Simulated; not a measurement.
Np V, configuration [Rn] 5f2.75 7s0.25 (fractional occupations, a model configuration). All-electron calculation, Dirac Kohn-Sham, OLYP, spin-unpolarised, spherical densities, finite nucleus; open shells fill j = l - 1/2 first; Fermi nuclear charge, rms radius 5.7436 fm. Program: a radial shooting solver on a logarithmic mesh with Libxc functionals. Some entries of the table are withheld. Estimate them.

orbital  occ.  eigenvalue (hartree)  <r^2> (bohr^2)
1s1/2       2             -4364.558       0.0002543
2s1/2       2             -820.1810        0.003737
2p1/2       2             -792.1235        0.002566
2p3/2       4             -643.7505        0.003728
3s1/2       2             -209.0316         0.02417
3p1/2       2             -196.0732         0.02167
3p3/2       4             -161.7807         0.02777
3d3/2       4             -141.0290             (1)
3d5/2       6             -134.1023             (2)
4s1/2       2                   (3)          0.1118
4p1/2       2             -48.88417          0.1113
4p3/2       4             -39.88340          0.1385
4d3/2       4             -30.43331          0.1374
4d5/2       6             -28.78045          0.1461
4f5/2       6             -16.34269          0.1387
4f7/2       8             -15.90712          0.1429
5s1/2       2             -13.43421          0.4765
5p1/2       2             -11.11574          0.5158
5p3/2       4              -8.94628          0.6416
5d3/2       4              -5.52709          0.8040
5d5/2       6              -5.20139          0.8568
6s1/2       2              -3.23315           2.200
6p1/2       2              -2.52674           2.657
6p3/2       4              -2.12580           3.356
5f5/2    2.75              -1.59993           1.839
5f7/2       0              -1.55812           1.914
7s1/2    0.25              -1.15742           10.30

Answer. 
(1) 3d3/2 <r^2> (bohr^2): 0.02080
(2) 3d5/2 <r^2> (bohr^2): 0.02242
(3) 4s1/2 eigenvalue (hartree): -54.77948

Timing: the calculation behind this took 0.2 s of wall time on one thread (processor not recorded).
